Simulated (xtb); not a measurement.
xtb input (GFN2-xTB):

```bash
xtb mol.xyz --gfn 2 --ohess tight --chrg 0 --uhf 1
```
mol.xyz:
```
15

C     -0.41882752     1.40901298    -0.59569860
C     -0.27684083    -0.10527285    -0.46748964
C     -1.62633373    -0.69767500     0.04780080
C      0.85394831    -0.54051437     0.52411540
N      2.12369670    -0.07495423    -0.01686140
H      0.49462547     1.84097544    -1.06895293
H     -0.56593456     1.85127433     0.32773443
H     -1.28034177     1.65433885    -1.22984709
H     -1.56128782    -1.84018076     0.09399165
H     -2.41583437    -0.47845182    -0.64681978
H     -1.85759442    -0.30392148     1.01589662
H      0.88099696    -1.65050826     0.60865585
H      0.66400740    -0.08092885     1.50375271
H      2.29448292    -0.52621035    -0.90995022
H      2.89574550    -0.44334513     0.66627275
```

Output:

```
-----------------------------------------------------------
     |                   =====================                   |
     |                           x T B                           |
     |                   =====================                   |
     |                         S. Grimme                         |
     |          Mulliken Center for Theoretical Chemistry        |
     |                    University of Bonn                     |
      -----------------------------------------------------------

   xtb is free software: you can redistribute it and/or modify it under
   the terms of the GNU Lesser General Public License as published by
   the Free Software Foundation, either version 3 of the License, or
   (at your option) any later version.

   xtb is distributed in the hope that it will be useful,
   but WITHOUT ANY WARRANTY; without even the implied warranty of
   MERCHANTABILITY or FITNESS FOR A PARTICULAR PURPOSE.  See the
   GNU Lesser General Public License for more details.

   Cite this work as:
   * C. Bannwarth, E. Caldeweyher, S. Ehlert, A. Hansen, P. Pracht,
     J. Seibert, S. Spicher, S. Grimme, WIREs Comput. Mol. Sci., 2020, 11,
     e01493. DOI: 10.1002/wcms.1493

   for GFN2-xTB:
   * C. Bannwarth, S. Ehlert and S. Grimme., J. Chem. Theory Comput., 2019,
     15, 1652-1671. DOI: 10.1021/acs.jctc.8b01176
   for GFN1-xTB:
   * S. Grimme, C. Bannwarth, P. Shushkov, J. Chem. Theory Comput., 2017,
     13, 1989-2009. DOI: 10.1021/acs.jctc.7b00118
   for GFN0-xTB:
   * P. Pracht, E. Caldeweyher, S. Ehlert, S. Grimme, ChemRxiv, 2019, preprint.
     DOI: 10.26434/chemrxiv.8326202.v1
   for GFN-FF:
   * S. Spicher and S. Grimme, Angew. Chem. Int. Ed., 2020, 59, 15665-15673.
     DOI: 10.1002/anie.202004239

   for ALPB and GBSA implicit solvation:
   * S. Ehlert, M. Stahn, S. Spicher, S. Grimme, J. Chem. Theory Comput.,
     2021, 17, 4250-4261. DOI: 10.1021/acs.jctc.1c00471

   for ddCOSMO and CPCM-X implicit solvation:
   * M. Stahn, S. Ehlert, S. Grimme, J. Phys. Chem. A,
     2023, XX, XXXX-XXXX. DOI: 10.1021/acs.jpca.3c04382

   for DFT-D4:
   * E. Caldeweyher, C. Bannwarth and S. Grimme, J. Chem. Phys., 2017,
     147, 034112. DOI: 10.1063/1.4993215
   * E. Caldeweyher, S. Ehlert, A. Hansen, H. Neugebauer, S. Spicher,
     C. Bannwarth and S. Grimme, J. Chem. Phys., 2019, 150, 154122.
     DOI: 10.1063/1.5090222
   * E. Caldeweyher, J.-M. Mewes, S. Ehlert and S. Grimme, Phys. Chem. Chem. Phys.
     2020, 22, 8499-8512. DOI: 10.1039/D0CP00502A

   for sTDA-xTB:
   * S. Grimme and C. Bannwarth, J. Chem. Phys., 2016, 145, 054103.
     DOI: 10.1063/1.4959605

   in the mass-spec context:
   * V. Asgeirsson, C. Bauer and S. Grimme, Chem. Sci., 2017, 8, 4879.
[...]
   6 C    6 C           2     1.4836533     1.4839331     1.4833735
   1 H    7 N           2     1.0148270     1.0151070     1.0145471
   6 C    7 N           1     1.4658020     1.4658020     1.4658020

           -------------------------------------------------
          |               Frequency Printout                |
           -------------------------------------------------
 projected vibrational frequencies (cm⁻¹)
eigval :       -0.00     0.00     0.00     0.00     0.00     0.00
eigval :       16.12    43.86   100.81   189.74   260.42   310.14
eigval :      364.52   455.81   800.85   871.74   959.96   976.19
eigval :      992.26  1010.48  1031.80  1071.04  1113.63  1232.05
eigval :     1298.72  1312.28  1358.24  1388.17  1405.20  1464.33
eigval :     1467.54  1473.84  1478.21  1487.52  1559.72  2797.95
eigval :     2833.24  2868.33  2877.46  2975.97  2999.05  3003.70
eigval :     3049.15  3377.43  3411.70
 reduced masses (amu)
   1: 10.08   2: 10.54   3:  8.83   4: 10.15   5: 10.02   6: 10.65   7:  1.72   8:  7.89
Molecule has no symmetry elements
It seems to be the C1 point group
   9:  1.92  10:  8.37  11:  3.67  12:  6.93  13:  7.75  14:  9.68  15:  9.25  16:  3.50
  17:  3.04  18:  4.00  19:  5.09  20:  5.05  21:  6.11  22:  8.48  23:  3.27  24:  4.80
  25:  6.37  26:  9.31  27:  6.03  28:  3.22  29:  2.80  30:  1.78  31:  1.89  32:  1.67
  33:  1.67  34:  1.65  35:  2.05  36:  1.96  37:  1.41  38:  1.75  39:  1.76  40:  1.61
  41:  1.46  42:  1.86  43:  1.73  44:  1.50  45:  2.09
 IR intensities (km·mol⁻¹)
   1:  0.12   2:  0.15   3:  0.50   4:  0.14   5:  0.21   6:  0.01   7:  0.09   8:  2.00
   9:  1.53  10: 10.76  11: 44.33  12:  5.90  13:  1.05  14:  3.07  15:  0.59  16: 69.31
  17:  1.08  18: 46.55  19:  5.82  20: 20.69  21: 31.59  22: 15.22  23:  3.31  24:  8.74
  25: 31.38  26: 20.32  27: 10.45  28:  5.85  29:  4.47  30:  0.74  31:  0.33  32:  2.82
  33:  4.02  34:  2.63  35: 26.81  36: 80.00  37: 80.04  38: 29.85  39: 62.08  40: 33.25
  41: 36.55  42: 49.55  43: 13.21  44: 15.07  45: 12.73
 Raman intensities (Ä⁴*amu⁻¹)
   1:  0.00   2:  0.00   3:  0.00   4:  0.00   5:  0.00   6:  0.00   7:  0.00   8:  0.00
   9:  0.00  10:  0.00  11:  0.00  12:  0.00  13:  0.00  14:  0.00  15:  0.00  16:  0.00
  17:  0.00  18:  0.00  19:  0.00  20:  0.00  21:  0.00  22:  0.00  23:  0.00  24:  0.00
  25:  0.00  26:  0.00  27:  0.00  28:  0.00  29:  0.00  30:  0.00  31:  0.00  32:  0.00
  33:  0.00  34:  0.00  35:  0.00  36:  0.00  37:  0.00  38:  0.00  39:  0.00  40:  0.00
  41:  0.00  42:  0.00  43:  0.00  44:  0.00  45:  0.00
 output can be read by thermo (or use thermo option).
 writing <g98.out> molden fake output.
 recommended (thermochemical) frequency scaling factor: 1.0
           -------------------------------------------------
          |             Thermodynamic Functions             |
           -------------------------------------------------

c1  symmetry found (for desy threshold:  0.10E+00) used in thermo

          ...................................................
          :                      SETUP                      :
          :.................................................:
          :  # frequencies                          39      :
          :  # imaginary freq.                       0      :
          :  linear?                             false      :
          :  only rotor calc.                    false      :
          :  symmetry                               c1      :
          :  rotational number                       1      :
          :  scaling factor                  1.0000000      :
          :  rotor cutoff                   50.0000000 cm⁻¹ :
          :  imag. cutoff                  -20.0000000 cm⁻¹ :
          :.................................................:

    mode    ω/cm⁻¹     T·S(HO)/kcal·mol⁻¹    T·S(FR)/kcal·mol⁻¹   T·S(vib)
   ------------------------------------------------------------------------
       1     16.12    -2.10565 (  1.07%)    -1.38954 ( 98.93%)    -1.39719
       2     43.86    -1.51359 ( 37.19%)    -1.09450 ( 62.81%)    -1.25036
       3    100.81    -1.02524 ( 94.29%)    -0.84846 (  5.71%)    -1.01515
       4    189.74    -0.66499 ( 99.52%)    -0.66128 (  0.48%)    -0.66497
       5    260.42    -0.49463 ( 99.86%)    -0.56753 (  0.14%)    -0.49472
   ------------------------------------------------------------------------

   temp. (K)  partition function   enthalpy   heat capacity  entropy
                                   cal/mol     cal/K/mol   cal/K/mol   J/K/mol
 298.15  VIB   822.                 3150.638     17.371     20.614
         ROT  0.103E+06              888.752      2.981     25.916
         INT  0.846E+08             4039.390     20.352     46.530
         TR   0.593E+27             1481.254      4.968     38.727
         TOT                        5520.6440    25.3197    85.2561   356.7114

       T/K    H(0)-H(T)+PV         H(T)/Eh          T*S/Eh         G(T)/Eh
   ------------------------------------------------------------------------
    298.15    0.879771E-02    0.140223E+00    0.405079E-01    0.997153E-01
   ------------------------------------------------------------------------
Note: The following floating-point exceptions are signalling: IEEE_UNDERFLOW_FLAG IEEE_DENORMAL
normal termination of xtb

         :::::::::::::::::::::::::::::::::::::::::::::::::::::
         ::                  THERMODYNAMIC                  ::
         :::::::::::::::::::::::::::::::::::::::::::::::::::::
         :: total free energy         -16.397151684411 Eh   ::
         ::.................................................::
         :: total energy              -16.496867031255 Eh   ::
         :: zero point energy           0.131425553476 Eh   ::
         :: G(RRHO) w/o ZPVE           -0.031710206631 Eh   ::
         :: G(RRHO) contrib.            0.099715346844 Eh   ::
         :::::::::::::::::::::::::::::::::::::::::::::::::::::

optimized geometry written to: xtbopt.xyz

           -------------------------------------------------
          | TOTAL ENERGY              -16.496867031255 Eh   |
          | TOTAL ENTHALPY            -16.356643771536 Eh   |
          | TOTAL FREE ENERGY         -16.397151684411 Eh   |
          | GRADIENT NORM               0.000489145797 Eh/α |
          | HOMO-LUMO GAP               9.028130653880 eV   |
           -------------------------------------------------

------------------------------------------------------------------------
------------------------------------------------------------------------
 total:
 SCF:
 ANC optimizer:
 analytical hessian:
```
